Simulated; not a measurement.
Values are calculated unless marked as measured or tabulated.
No LXXVIII, 25 electrons, occupied as [Ar] 3d7. Code: a radial shooting solver on a logarithmic mesh with Libxc functionals. Model: scalar-relativistic Kohn-Sham, PBE, spin-polarised, spherical densities, finite nucleus; open shells are filled with parallel spins first (spin-orbit coupling, left out, can overturn this in heavy ions); Fermi nuclear charge, rms radius 5.9 fm (estimated from 0.836 A^(1/3) + 0.57 fm).

Unscreened Slater integrals over Kohn-Sham orbitals (hartree). They are taken over the spin-up orbitals. Empty in this configuration: 4s.

| integral | value |
|---|---|
| F0(3d,3d) | 7.8271 |
| F2(3d,3d) | 4.0372 |
| F4(3d,3d) | 2.6097 |
| F0(3d,3p) | 7.3282 |
| F2(3d,3p) | 3.5180 |
| G1(3d,3p) | 3.7902 |
| G3(3d,3p) | 2.5294 |
| F0(3d,3s) | 7.5009 |
| G2(3d,3s) | 3.2072 |
| F0(3d,4s) | 4.6701 |
| G2(3d,4s) | 0.48454 |
| F0(3p,3p) | 7.0532 |
| F2(3p,3p) | 3.4995 |
| F0(3p,3s) | 7.1808 |
| G1(3p,3s) | 4.6723 |
| F0(3p,4s) | 4.5867 |
| G1(3p,4s) | 0.49896 |
| F0(3s,3s) | 7.3331 |
| F0(3s,4s) | 4.6244 |
| G0(3s,4s) | 0.38056 |
| F0(4s,4s) | 3.7680 |

Derived for the open shells (J is the average intra-shell exchange parameter used in DFT+U). 3d: Racah B = F2/49 - 5 F4/441 = 0.05280 hartree, C = 35 F4/441 = 0.2071 hartree, C/B = 3.92, F4/F2 = 0.646, J = (F2 + F4)/14 = 0.4748 hartree.

Time and hardware: the calculation behind this took 0.16 s of wall time on one thread (processor not recorded).
